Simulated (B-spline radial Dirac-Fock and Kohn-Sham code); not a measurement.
Level of theory: Dirac-Fock (average of configuration) total-energy differences with a finite nucleus, the Breit interaction including its frequency dependence, and self-energy and vacuum-polarisation corrections; a radial B-spline solver. Free neutral atoms.

Q: Order these X-ray lines by photon energy, lowest first.
A. Pu Lβ1
B. Tl Lγ5
C. Cm Lα2
D. Ta Lγ1
E. Np Lβ1
F. U Lγ5

A: D (10893.4 eV), B (13844.5 eV), C (14742.7 eV), E (17748.4 eV), A (18292.6 eV), F (19499.6 eV).

Values without a named source are computed, but for edge energies of neutral atoms, which are taken from tables.
